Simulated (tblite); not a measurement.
Species: C₆H₁₀O₃Si.
SMILES with atom numbers: `[CH:1]#[C:2][C@@H:3]1[CH2:4][C@H:5]1[O:6][Si:7]([CH3:8])([OH:9])[OH:10]` (hydrogens: H11 on C1; H12 on C3; H13, H14 on C4; H15 on C5; H16, H17, H18 on C8; H19 on O9; H20 on O10)

Cartesian coordinates in Å at the GFN2-xTB level; atoms count from 1:
```
atom  x, y, z in Å
C1    -3.0845    1.6178   -1.5344
C2    -2.3720    0.6965   -1.2517
C3    -1.5264   -0.3959   -0.9001
C4    -1.9978   -1.4274    0.1011
C5    -0.9288   -0.4610    0.4858
O6     0.3595   -0.9360    0.6304
Si7    1.7318   -0.0640    0.5245
C8     2.1397    0.5731   -1.2138
O9     2.9209   -1.0872    0.9490
O10    1.5419    1.1688    1.5840
H11   -3.7051    2.4225   -1.7928
H12   -0.8937   -0.7547   -1.7030
H13   -2.9773   -1.3037    0.5367
H14   -1.7061   -2.4512   -0.0734
H15   -1.1704    0.3431    1.1722
H16    1.3843    1.2695   -1.5678
H17    2.2012   -0.2411   -1.9285
H18    3.0953    1.0872   -1.2301
H19    2.7261   -1.8238    1.5228
H20    2.2564    1.7781    1.7442
```

Level: GFN2-xTB in tblite, geometry and Hessian alike; calculated harmonic values, unscaled, isolated species. Against measured fundamentals such values can be off by several per cent, at times by over 20. One conformer, not necessarily the lowest.

Harmonic wavenumbers (cm⁻¹): 26.5, 44.8, 64.3, 100.8, 109.5, 138.0, 159.1, 183.6, 216.5, 239.3, 268.7, 293.0, 303.8, 379.4, 394.6, 436.3, 465.7, 637.7, 661.4, 683.5, 757.7, 798.6, 805.8, 820.9, 835.4, 861.3, 875.5, 936.5, 939.4, 945.9, 971.3, 1047.7, 1061.6, 1081.6, 1089.2, 1182.6, 1240.4, 1275.9, 1375.4, 1387.7, 1448.7, 1486.7, 1493.1, 2283.9, 3011.7, 3037.3, 3042.5, 3051.5, 3057.1, 3093.1, 3114.5, 3400.5, 3668.1, 3695.0.

A = 2062, B = 642.8, C = 584.7 MHz; mass 158.040 u (most abundant isotopes); point group C1, symmetry number 1.

Q: What is the zero-point energy?

A: Half the sum of the wavenumbers: 32490 cm⁻¹ = 92.89 kcal/mol.

Q: Entropy at 350 K, 1 bar (ideal gas, RRHO, classical rotation)?

A: Translation 41.90, rotation 30.88, vibration 52.04: S = 124.8 cal/(mol K).

Q: And Cp and H(350 K) − H(0)?

A: Cp = 54.39 cal/(mol K), of which vibrations give 46.44 (their classical limit is 54 R = 107.3); H(350 K) − H(0) = 11.73 kcal/mol without the zero-point energy, 8.95 from vibrations.

Q: What must be added to the electronic energy to get the Gibbs energy at 350 K and 1 bar?

A: ZPE + [H(350 K) − H(0)] − T·S = 92.89 + 11.73 − 43.69 = 60.93 kcal/mol.

Q: Blend soft modes into free rotors: weight 1/[1 + (100 cm⁻¹/ν̃)⁴] for the oscillator and the rest for a rotor with moment μB/(μ + B), μ = h/(8π²ν), B = 10⁻⁴⁴ kg m². What vibrational entropy results?

A: 46.72 cal/(mol K) in place of 52.04, which changes −T·S at 350 K by +1.86 kcal/mol.

Hindered rotation and anharmonicity are outside this model. Other conformers, if any are populated, would add a mixing term that is left out. The structure is chiral; the term R ln 2 for an equal mix with its mirror image is left out.

The GFN2-xTB harmonic vibrations run behind this (20 atoms in its input) needed 0.97 s on one thread of Arm Neoverse V1. The host was shared with other jobs, which can slow a run.
